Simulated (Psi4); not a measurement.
Ga, charge -1, closed-shell singlet with both 4p electrons in one orbital (an excited state: by Hund's rule the ground state of Ga⁻ is a triplet) (a gas-phase anion, which may not be bound at this level).

Psi4 was given this input:
```
memory 2 GB

molecule {
-1 1
  Ga    0.00000000    0.00000000    0.00000000
}

set basis 6-31g**

energy('b3lyp')
print_variables()
```

What number of basis functions does B3LYP/6-31G** in Psi4 give?

35

Give the total energy at the level B3LYP/6-31G**.

-1924.473654 Ha

A gas-phase anion may not be bound at this level; its values then depend on the basis.
